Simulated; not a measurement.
Gas-phase reaction 2 R1 → P1 + P2, each structure at its B3LYP-D3(BJ)/def2-SVP stationary point, reached from a drawn start (curvature not checked).
R1: H3O3Sn (SMILES [OH][Sn]([OH])[OH]), charge 0, multiplicity 2.
P1, H2O2Sn (SMILES [OH][Sn][OH]) (charge 0, multiplicity 1, Z-matrix in Å and degrees):
```
Sn
O 1 2.0141
H 2 0.9682 1 117.26
O 1 2.0141 2 98.56 3 0.00
H 4 0.9682 1 117.26 2 0.00
```
P2: H4O4Sn (SMILES [OH][Sn]([OH])([OH])[OH]), charge 0, multiplicity 1.

P less R. No zero-point or thermal terms; singlets are restricted closed shells; open shells are unrestricted; no spin–orbit coupling. One arrangement of each flexible species, with no search for the lowest.

Correlated levels freeze the cores. In cc and def2 sets filled d and f shells under p-block atoms count as core. CBS: X⁻³ extrapolation of the correlation energy, Hartree–Fock from the larger set.

Run with Gaussian orbitals. Each number belongs to the level named beside it. Elements past Kr take the def2 small-core potentials, without spin–orbit coupling.

Q: Give the reaction energy at the level MP2/CBS(def2-TZVPPD, def2-QZVPPD) + ΔCCSD(T)/def2-TZVPPD.

A: -212 kJ/mol

Q: What is the computed reaction energy (HF/def2-QZVPPD)?

A: -171 kJ/mol

Q: Estimate the reaction energy that MP2/def2-TZVPPD returns for this input.

A: -207 kJ/mol
